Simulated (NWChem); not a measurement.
```json
[
 {"": "A", "SMILES": "O[SiH2][Si@@H](O)F", "formula": "Si2H5O2F", "geometry optimised at": "PBE0/def2-SVP"},
 {"": "B", "SMILES": "O[Si](O)(F)[SiH3]", "formula": "Si2H5O2F", "geometry optimised at": "PBE0/def2-SVP"},
 {"": "C", "SMILES": "F[Si@H]1C=NC1", "formula": "C2H4FNSi", "geometry optimised at": "PBE0/def2-SVP"},
 {"": "D", "SMILES": "F[C@@H]1N=C[SiH2]1", "formula": "C2H4FNSi", "geometry optimised at": "PBE0/def2-SVP"}
]
```

Question: Rank by dipole moment, lowest first, as NWChem gives it at Hartree-Fock/def2-SVP. Flexible species stand in one conformer each, which need not be the lowest.

Answer: C (1.10 D), B (1.53 D), A (1.90 D), D (3.55 D)
